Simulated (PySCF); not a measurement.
Dipole moment and polarisability of `C[Si@H]1[Si@H](Cl)[SiH2][Si@@H]1Cl`

Compound: CH8Cl2Si4.
Numbering: `[CH3:1][Si@H:2]1[Si@H:3]([Cl:4])[SiH2:5][Si@@H:6]1[Cl:7]` (hydrogens: H8, H9, H10 on C1; H11 on Si2; H12 on Si3; H13, H14 on Si5; H15 on Si6)

Cartesian coordinates in Å at the GFN2-xTB level; atoms count from 1:
```xyz
15
CH8Cl2Si4 angstrom
C      2.071   -0.663    1.021
Si     1.059   -0.237   -0.537
Si    -1.018   -1.406   -0.511
Cl    -1.576   -2.048   -2.381
Si    -2.160    0.578    0.113
Si    -0.146    1.793   -0.203
Cl    -0.211    2.957   -1.894
H      1.451   -0.596    1.910
H      2.472   -1.671    0.978
H      2.909    0.014    1.155
H      2.002   -0.383   -1.663
H     -1.176   -2.628    0.289
H     -3.363    0.975   -0.626
H     -2.608    0.566    1.513
H      0.291    2.760    0.813
```

Level: CAM-B3LYP/def2-SVPD (PySCF), static field, nuclei fixed, core orbitals frozen in the response. The polarisability tensor in these axes (au):

```
x   157.24   1.56   3.96
y     1.56 163.80   1.52
z     3.96   1.52 137.10
```

Question: Give the principal values, the mean and the anisotropy Δα = √{½[(α1 − α2)² + (α2 − α3)² + (α1 − α3)²]}.

Answer: Principal values 136.30, 157.48 and 164.37 au; mean 152.72 au = 22.63 Å³ = 25.18 × 10⁻⁴⁰ C²·m²/J; Δα = 25.34 au (17 % of the mean).

Question: What is the dipole moment, and where does it point?

Answer: (1.12, -0.58, 2.74) D, 3.02 D in size, pointing from the negative to the positive side. Measured along this direction, the outermost atoms are Cl7 and Cl4 at the negative end and H8 at the positive end.

Question: What molar refraction does this α imply?

Answer: Lorentz–Lorenz: R = (4π/3)N_A α = 2.5225 cm³/(mol·Å³) × 22.63 Å³ = 57.1 cm³/mol, in the limit of long wavelengths.

Question: Directions of the eigenvectors, and the extent of the frame along each?

Answer: Largest value along (0.26, 0.96, 0.09), where the nuclei span 5.61 Å; middle along (0.95, -0.27, 0.16), 6.52 Å; least along (-0.18, -0.04, 0.98), 3.92 Å. The strongest response doesn't lie along the longest of the three spans.

Question: In a dilute gas of rigid molecules at 400 K, how does the orientational term μ²/3kT compare with the electronic polarisability?

Answer: In Gaussian units μ²/3kT = 55.00 Å³ against 22.63 Å³, a ratio of 2.43; the Debye molar polarisation (4π/3)N_A(α + μ²/3kT) is 195.8 cm³/mol, leaving out the vibrational part.

One conformer (not necessarily the lowest) at the GFN2-xTB geometry, without solvent, vibrations or thermal averaging.

The TDDFT CAM-B3LYP/def2-SVPD run behind this (15 atoms in its input) needed 95 s (wall time) on one thread of Arm Neoverse N1, with a peak memory of 1.2 GiB. The host was shared with other jobs, which can slow a run.
